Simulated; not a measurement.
# Molecular dynamics of C2H8BNO2

The input (input.yaml):

```yaml
crystal:
  periodic: [false, false, false]
  atoms:
    - { symbol: C, position_ang: [-0.608424, -1.465083, -0.400737] }
    - { symbol: C, position_ang: [0.087698, -0.458564, 0.562272] }
    - { symbol: O, position_ang: [-0.825611, -0.086934, 1.729569] }
    - { symbol: B, position_ang: [0.493267, 1.01569, -0.017781] }
    - { symbol: "N", position_ang: [1.266562, 1.226975, -1.184911] }
    - { symbol: O, position_ang: [-0.014448, 2.01421, 0.771817] }
    - { symbol: H, position_ang: [-1.500468, -1.012022, -0.876701] }
    - { symbol: H, position_ang: [0.093721, -1.750888, -1.207174] }
    - { symbol: H, position_ang: [-0.920251, -2.389875, 0.124276] }
    - { symbol: H, position_ang: [0.949436, -0.975884, 1.051621] }
    - { symbol: H, position_ang: [-1.755294, -0.139339, 1.27395] }
    - { symbol: H, position_ang: [1.677469, 0.459342, -1.756999] }
    - { symbol: H, position_ang: [1.557719, 2.170508, -1.521304] }
    - { symbol: H, position_ang: [-0.514378, 1.362663, 1.480903] }
basis:
  gaussian: { orbitals: STO-3G }
hamiltonian:
  xc: pbe
md:
  timestep: 0.25
  n_steps: 250
  ensemble: nvt_langevin
  temperature: 300.0
  initial_velocities: maxwell_boltzmann
  seed: 532379
  friction: 0.001
scf:
  lower_state_search: "off"
```

Command:

```bash
$ dft run input.yaml --threads 1 --pin off --max-ram 2048MiB --backend cpu --events-out ev --progress --plain --runs-dir out
```

It starts from a relaxed structure.

Output, in part (one step line in 3, the closing report, with atoms numbered from 0):

```
md step     0: t =     0.00 fs  T =   278.6 K  F+E_penalty+E_count = -8346.22757274 eV  E_kin = 0.504114 eV  (15 SCF iters)
md step     3: t =     0.75 fs  T =   259.0 K  F+E_penalty+E_count = -8346.19627448 eV  E_kin = 0.468615 eV  (14 SCF iters)
md step     6: t =     1.50 fs  T =   222.1 K  F+E_penalty+E_count = -8346.12462502 eV  E_kin = 0.401951 eV  (14 SCF iters)
md step     9: t =     2.25 fs  T =   182.8 K  F+E_penalty+E_count = -8346.05634257 eV  E_kin = 0.330771 eV  (14 SCF iters)
md step    12: t =     3.00 fs  T =   163.5 K  F+E_penalty+E_count = -8346.02452742 eV  E_kin = 0.295954 eV  (14 SCF iters)
md step    15: t =     3.75 fs  T =   169.4 K  F+E_penalty+E_count = -8346.03007571 eV  E_kin = 0.306509 eV  (14 SCF iters)
md step    18: t =     4.50 fs  T =   177.2 K  F+E_penalty+E_count = -8346.04860585 eV  E_kin = 0.320628 eV  (14 SCF iters)
md step    21: t =     5.25 fs  T =   184.1 K  F+E_penalty+E_count = -8346.05218560 eV  E_kin = 0.333076 eV  (14 SCF iters)
md step    24: t =     6.00 fs  T =   171.6 K  F+E_penalty+E_count = -8346.02638327 eV  E_kin = 0.310466 eV  (14 SCF iters)
md step    27: t =     6.75 fs  T =   146.3 K  F+E_penalty+E_count = -8345.98477946 eV  E_kin = 0.264778 eV  (14 SCF iters)
md step    30: t =     7.50 fs  T =   136.1 K  F+E_penalty+E_count = -8345.96358474 eV  E_kin = 0.246247 eV  (14 SCF iters)
md step    33: t =     8.25 fs  T =   151.9 K  F+E_penalty+E_count = -8345.98825034 eV  E_kin = 0.274877 eV  (13 SCF iters)
md step    36: t =     9.00 fs  T =   188.1 K  F+E_penalty+E_count = -8346.04433737 eV  E_kin = 0.340422 eV  (13 SCF iters)
md step    39: t =     9.75 fs  T =   212.7 K  F+E_penalty+E_count = -8346.08776853 eV  E_kin = 0.384942 eV  (14 SCF iters)
md step    42: t =    10.50 fs  T =   220.7 K  F+E_penalty+E_count = -8346.09001584 eV  E_kin = 0.399468 eV  (14 SCF iters)
md step    45: t =    11.25 fs  T =   197.6 K  F+E_penalty+E_count = -8346.05434267 eV  E_kin = 0.357553 eV  (14 SCF iters)
md step    48: t =    12.00 fs  T =   170.0 K  F+E_penalty+E_count = -8346.00694837 eV  E_kin = 0.307630 eV  (14 SCF iters)
md step    51: t =    12.75 fs  T =   145.7 K  F+E_penalty+E_count = -8345.97006270 eV  E_kin = 0.263708 eV  (14 SCF iters)
md step    54: t =    13.50 fs  T =   138.1 K  F+E_penalty+E_count = -8345.95413796 eV  E_kin = 0.249915 eV  (13 SCF iters)
md step    57: t =    14.25 fs  T =   135.8 K  F+E_penalty+E_count = -8345.95808528 eV  E_kin = 0.245769 eV  (13 SCF iters)
md step    60: t =    15.00 fs  T =   143.7 K  F+E_penalty+E_count = -8345.97489616 eV  E_kin = 0.260073 eV  (13 SCF iters)
md step    63: t =    15.75 fs  T =   154.8 K  F+E_penalty+E_count = -8345.99269528 eV  E_kin = 0.280106 eV  (14 SCF iters)
md step    66: t =    16.50 fs  T =   156.9 K  F+E_penalty+E_count = -8345.99984843 eV  E_kin = 0.283951 eV  (14 SCF iters)
md step    69: t =    17.25 fs  T =   153.6 K  F+E_penalty+E_count = -8345.99094533 eV  E_kin = 0.277905 eV  (14 SCF iters)
md step    72: t =    18.00 fs  T =   148.8 K  F+E_penalty+E_count = -8345.98082149 eV  E_kin = 0.269216 eV  (14 SCF iters)
md step    75: t =    18.75 fs  T =   152.3 K  F+E_penalty+E_count = -8345.99086089 eV  E_kin = 0.275578 eV  (14 SCF iters)
md step    78: t =    19.50 fs  T =   171.6 K  F+E_penalty+E_count = -8346.02380672 eV  E_kin = 0.310505 eV  (14 SCF iters)
md step    81: t =    20.25 fs  T =   193.0 K  F+E_penalty+E_count = -8346.06502094 eV  E_kin = 0.349321 eV  (14 SCF iters)
md step    84: t =    21.00 fs  T =   205.7 K  F+E_penalty+E_count = -8346.08471332 eV  E_kin = 0.372197 eV  (14 SCF iters)
md step    87: t =    21.75 fs  T =   192.8 K  F+E_penalty+E_count = -8346.06264416 eV  E_kin = 0.348830 eV  (14 SCF iters)
md step    90: t =    22.50 fs  T =   162.4 K  F+E_penalty+E_count = -8346.00414224 eV  E_kin = 0.293900 eV  (14 SCF iters)
md step    93: t =    23.25 fs  T =   127.9 K  F+E_penalty+E_count = -8345.94262561 eV  E_kin = 0.231480 eV  (14 SCF iters)
md step    96: t =    24.00 fs  T =   116.9 K  F+E_penalty+E_count = -8345.91481823 eV  E_kin = 0.211630 eV  (14 SCF iters)
md step    99: t =    24.75 fs  T =   129.0 K  F+E_penalty+E_count = -8345.93858174 eV  E_kin = 0.233381 eV  (14 SCF iters)
md step   102: t =    25.50 fs  T =   160.2 K  F+E_penalty+E_count = -8345.99135178 eV  E_kin = 0.289962 eV  (14 SCF iters)
md step   105: t =    26.25 fs  T =   182.8 K  F+E_penalty+E_count = -8346.02649600 eV  E_kin = 0.330849 eV  (14 SCF iters)
md step   108: t =    27.00 fs  T =   175.2 K  F+E_penalty+E_count = -8346.01511153 eV  E_kin = 0.317081 eV  (14 SCF iters)
md step   111: t =    27.75 fs  T =   157.1 K  F+E_penalty+E_count = -8345.97806343 eV  E_kin = 0.284375 eV  (14 SCF iters)
md step   114: t =    28.50 fs  T =   154.1 K  F+E_penalty+E_count = -8345.96526366 eV  E_kin = 0.278843 eV  (14 SCF iters)
md step   117: t =    29.25 fs  T =   176.1 K  F+E_penalty+E_count = -8346.00466973 eV  E_kin = 0.318612 eV  (14 SCF iters)
md step   120: t =    30.00 fs  T =   216.0 K  F+E_penalty+E_count = -8346.07211733 eV  E_kin = 0.390944 eV  (14 SCF iters)
md step   123: t =    30.75 fs  T =   238.3 K  F+E_penalty+E_count = -8346.11162977 eV  E_kin = 0.431201 eV  (14 SCF iters)
md step   126: t =    31.50 fs  T =   227.3 K  F+E_penalty+E_count = -8346.09031027 eV  E_kin = 0.411333 eV  (14 SCF iters)
md step   129: t =    32.25 fs  T =   189.9 K  F+E_penalty+E_count = -8346.02461531 eV  E_kin = 0.343728 eV  (14 SCF iters)
md step   132: t =    33.00 fs  T =   155.0 K  F+E_penalty+E_count = -8345.95849590 eV  E_kin = 0.280534 eV  (14 SCF iters)
md step   135: t =    33.75 fs  T =   144.9 K  F+E_penalty+E_count = -8345.93079484 eV  E_kin = 0.262285 eV  (14 SCF iters)
md step   138: t =    34.50 fs  T =   153.2 K  F+E_penalty+E_count = -8345.94852170 eV  E_kin = 0.277270 eV  (14 SCF iters)
md step   141: t =    35.25 fs  T =   173.4 K  F+E_penalty+E_count = -8345.98593989 eV  E_kin = 0.313719 eV  (14 SCF iters)
md step   144: t =    36.00 fs  T =   182.2 K  F+E_penalty+E_count = -8346.00980535 eV  E_kin = 0.329714 eV  (14 SCF iters)
md step   147: t =    36.75 fs  T =   178.7 K  F+E_penalty+E_count = -8346.00370582 eV  E_kin = 0.323459 eV  (14 SCF iters)
md step   150: t =    37.50 fs  T =   166.5 K  F+E_penalty+E_count = -8345.97313163 eV  E_kin = 0.301293 eV  (14 SCF iters)
md step   153: t =    38.25 fs  T =   154.6 K  F+E_penalty+E_count = -8345.94157734 eV  E_kin = 0.279744 eV  (14 SCF iters)
md step   156: t =    39.00 fs  T =   154.6 K  F+E_penalty+E_count = -8345.93521533 eV  E_kin = 0.279776 eV  (14 SCF iters)
md step   159: t =    39.75 fs  T =   173.2 K  F+E_penalty+E_count = -8345.95877700 eV  E_kin = 0.313517 eV  (14 SCF iters)
md step   162: t =    40.50 fs  T =   188.8 K  F+E_penalty+E_count = -8345.98758889 eV  E_kin = 0.341744 eV  (14 SCF iters)
md step   165: t =    41.25 fs  T =   190.3 K  F+E_penalty+E_count = -8345.99148492 eV  E_kin = 0.344362 eV  (13 SCF iters)
md step   168: t =    42.00 fs  T =   168.8 K  F+E_penalty+E_count = -8345.96039086 eV  E_kin = 0.305413 eV  (14 SCF iters)
md step   171: t =    42.75 fs  T =   141.9 K  F+E_penalty+E_count = -8345.90941662 eV  E_kin = 0.256801 eV  (14 SCF iters)
md step   174: t =    43.50 fs  T =   113.6 K  F+E_penalty+E_count = -8345.86134366 eV  E_kin = 0.205558 eV  (14 SCF iters)
md step   177: t =    44.25 fs  T =   102.7 K  F+E_penalty+E_count = -8345.83445438 eV  E_kin = 0.185787 eV  (14 SCF iters)
md step   180: t =    45.00 fs  T =   108.5 K  F+E_penalty+E_count = -8345.83950852 eV  E_kin = 0.196273 eV  (14 SCF iters)
md step   183: t =    45.75 fs  T =   132.6 K  F+E_penalty+E_count = -8345.87450912 eV  E_kin = 0.240038 eV  (14 SCF iters)
md step   186: t =    46.50 fs  T =   157.5 K  F+E_penalty+E_count = -8345.91772713 eV  E_kin = 0.285091 eV  (14 SCF iters)
md step   189: t =    47.25 fs  T =   173.6 K  F+E_penalty+E_count = -8345.94153651 eV  E_kin = 0.314130 eV  (14 SCF iters)
md step   192: t =    48.00 fs  T =   167.9 K  F+E_penalty+E_count = -8345.93105966 eV  E_kin = 0.303773 eV  (14 SCF iters)
md step   195: t =    48.75 fs  T =   155.4 K  F+E_penalty+E_count = -8345.90505539 eV  E_kin = 0.281238 eV  (13 SCF iters)
md step   198: t =    49.50 fs  T =   151.3 K  F+E_penalty+E_count = -8345.90045663 eV  E_kin = 0.273864 eV  (13 SCF iters)
md step   201: t =    50.25 fs  T =   170.9 K  F+E_penalty+E_count = -8345.93400208 eV  E_kin = 0.309261 eV  (13 SCF iters)
md step   204: t =    51.00 fs  T =   199.0 K  F+E_penalty+E_count = -8345.98210766 eV  E_kin = 0.360087 eV  (14 SCF iters)
md step   207: t =    51.75 fs  T =   212.8 K  F+E_penalty+E_count = -8346.00432375 eV  E_kin = 0.385017 eV  (14 SCF iters)
md step   210: t =    52.50 fs  T =   194.9 K  F+E_penalty+E_count = -8345.97975927 eV  E_kin = 0.352706 eV  (14 SCF iters)
md step   213: t =    53.25 fs  T =   166.0 K  F+E_penalty+E_count = -8345.92365691 eV  E_kin = 0.300377 eV  (13 SCF iters)
md step   216: t =    54.00 fs  T =   137.2 K  F+E_penalty+E_count = -8345.87037948 eV  E_kin = 0.248304 eV  (13 SCF iters)
md step   219: t =    54.75 fs  T =   127.9 K  F+E_penalty+E_count = -8345.85114583 eV  E_kin = 0.231478 eV  (13 SCF iters)
md step   222: t =    55.50 fs  T =   141.4 K  F+E_penalty+E_count = -8345.88067502 eV  E_kin = 0.255842 eV  (14 SCF iters)
md step   225: t =    56.25 fs  T =   175.0 K  F+E_penalty+E_count = -8345.93959119 eV  E_kin = 0.316656 eV  (14 SCF iters)
md step   228: t =    57.00 fs  T =   201.2 K  F+E_penalty+E_count = -8345.98934563 eV  E_kin = 0.364105 eV  (14 SCF iters)
md step   231: t =    57.75 fs  T =   203.6 K  F+E_penalty+E_count = -8345.99849430 eV  E_kin = 0.368380 eV  (14 SCF iters)
md step   234: t =    58.50 fs  T =   188.5 K  F+E_penalty+E_count = -8345.97110845 eV  E_kin = 0.341072 eV  (14 SCF iters)
md step   237: t =    59.25 fs  T =   173.3 K  F+E_penalty+E_count = -8345.94044844 eV  E_kin = 0.313579 eV  (13 SCF iters)
md step   240: t =    60.00 fs  T =   170.3 K  F+E_penalty+E_count = -8345.94332932 eV  E_kin = 0.308183 eV  (14 SCF iters)
md step   243: t =    60.75 fs  T =   190.7 K  F+E_penalty+E_count = -8345.98368052 eV  E_kin = 0.345096 eV  (14 SCF iters)
md step   246: t =    61.50 fs  T =   214.6 K  F+E_penalty+E_count = -8346.02829438 eV  E_kin = 0.388366 eV  (14 SCF iters)
md step   249: t =    62.25 fs  T =   217.9 K  F+E_penalty+E_count = -8346.03648843 eV  E_kin = 0.394330 eV  (14 SCF iters)
md step   250: t =    62.50 fs  T =   212.1 K  F+E_penalty+E_count = -8346.02852790 eV  E_kin = 0.383759 eV  (14 SCF iters)
Total energy: -8346.02855438 eV, -306.7108922323 hartree
Atom 0 at    -0.642666    -1.553289    -0.237114 Å, force     0.814145    -0.576136     0.307208 eV/Å
Atom 1 at     0.042572    -0.462084     0.649902 Å, force     0.841231    -0.126314    -0.059694 eV/Å
Atom 2 at    -0.892508     0.063385     1.712771 Å, force    -1.034940    -0.446186     0.026008 eV/Å
Atom 3 at     0.484854     0.944533    -0.074870 Å, force     0.299575    -0.059731     0.082468 eV/Å
Atom 4 at     1.576570     1.140024    -0.951458 Å, force    -0.190287     0.070682    -0.084395 eV/Å
Atom 5 at    -0.250036     1.982717     0.386667 Å, force    -0.532942     0.655867     0.404012 eV/Å
Atom 6 at    -1.708364    -1.284338    -0.376340 Å, force     0.034906    -0.139158    -0.512692 eV/Å
Atom 7 at    -0.081485    -1.641883    -1.198551 Å, force    -0.593814     0.213914     0.073867 eV/Å
Atom 8 at    -0.574933    -2.568239     0.232933 Å, force    -0.286538     0.463778    -0.027115 eV/Å
Atom 9 at     0.879622    -0.944767     1.225309 Å, force    -0.046652     0.111435    -0.229590 eV/Å
Atom 10 at    -1.796599    -0.367354     1.400105 Å, force     0.420116     0.476261     0.354080 eV/Å
Atom 11 at     2.078805     0.331105    -1.353351 Å, force     0.454476    -0.101478    -0.391347 eV/Å
Atom 12 at     1.828009     2.072737    -1.369986 Å, force    -0.067799    -0.534411     0.105372 eV/Å
Atom 13 at    -0.801399     1.431455     1.134921 Å, force    -0.111477    -0.008522    -0.048182 eV/Å
Dipole moment:    -0.103309    -0.424845    -0.198545 e Å
```

All steps were run. The mean temperature of the second half is 44 % below the set value. A run of 0.062 ps of so small a system gives no equilibrium averages. Limits of this set-up: minimal basis.

The same pairs are bonded in the first frame and the last. Pairs count as bonded within 1.25 times the sum of covalent radii (0.12 Å more for H–H).

Last frame:

```xyz
14
Properties=species:S:1:pos:R:3
C -0.643 -1.553 -0.237
C 0.043 -0.462 0.650
O -0.892 0.063 1.713
B 0.485 0.945 -0.075
N 1.577 1.140 -0.952
O -0.250 1.983 0.387
H -1.708 -1.284 -0.376
H -0.082 -1.642 -1.199
H -0.575 -2.568 0.233
H 0.880 -0.945 1.225
H -1.797 -0.367 1.400
H 2.079 0.331 -1.353
H 1.828 2.073 -1.370
H -0.801 1.431 1.135
```

Run time: 4.7 min on 1 thread of AMD EPYC 9R45 96-Core Processor (Zen 5), with other jobs on the host, peak memory 0.1 GiB.
